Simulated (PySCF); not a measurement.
## A survey of 17O NMR shifts

One conformer, averaged over atoms made equivalent by symmetry, fast rotation or ring inversion, non-relativistic Hamiltonian, isolated molecule. PBE0/pcSseg-1 with gauge-including orbitals; geometry from GFN2-xTB; PySCF 2.14.

Shieldings were converted by a linear fit to measured shifts: 17O: δ = 266.70 − 0.911σ (rms 10.7 ppm, 155 shifts, 12.2 ppm with the 3 outliers that the fit left out vs liquid water, solution or neat liquid). Occasional misses reach two or three times the rms, and more in compound classes unlike the fitted ones.

**Question.** Give the 17O shifts of `C=C[P@@]1(=O)C(F)=CC(C)=C1C`, `Oc1c[nH]c2ccsc12`, `FC(F)c1ccco1`, `CP1(=O)CC1`, `CO[C@]1(C=O)C[SiH2]1`, `O=C1C=CC(=O)C(C(F)(F)F)=C1`, `O=C[C@H]1COC[SiH2]1`, `CN[SiH](OC)OC`.

**Answer.** 
| compound | environment | δ (ppm) |
| --- | --- | --- |
| C=C[P@@]1(=O)C(F)=CC(C)=C1C | P=O oxygen | 4.3 |
| Oc1c[nH]c2ccsc12 | phenol-type oxygen | 33.3 |
| FC(F)c1ccco1 | aromatic ring oxygen | 238.4 |
| CP1(=O)CC1 | P=O oxygen | 7.9 |
| [CH3:1][O:2][C@:3]1([CH:4]=[O:5])[CH2:6][SiH2:7]1 | O5: aldehyde oxygen | 509.8 |
| [CH3:1][O:2][C@:3]1([CH:4]=[O:5])[CH2:6][SiH2:7]1 | O2: ether oxygen | -16.5 |
| [O:1]=[C:2]1[CH:3]=[CH:4][C:5](=[O:6])[C:7]([C:8]([F:9])([F:10])[F:11])=[CH:12]1 | O1: ketone oxygen | 684.1 |
| [O:1]=[C:2]1[CH:3]=[CH:4][C:5](=[O:6])[C:7]([C:8]([F:9])([F:10])[F:11])=[CH:12]1 | O6: ketone oxygen | 651.1 |
| [O:1]=[CH:2][C@H:3]1[CH2:4][O:5][CH2:6][SiH2:7]1 | O1: aldehyde oxygen | 576.1 |
| [O:1]=[CH:2][C@H:3]1[CH2:4][O:5][CH2:6][SiH2:7]1 | O5: ether oxygen | 11.6 |
| CN[SiH](OC)OC | oxygen bonded to C, Si (×2) | -18.1 |

Run times: 8 timed runs behind this (PBE0/pcSseg-1 NMR shielding; inputs of 12 to 21 atoms) took 17 to 74 s of wall time each (median 35 s), on one thread of various Arm Neoverse and Intel Xeon processors (where recorded). Some hosts were shared with other jobs.
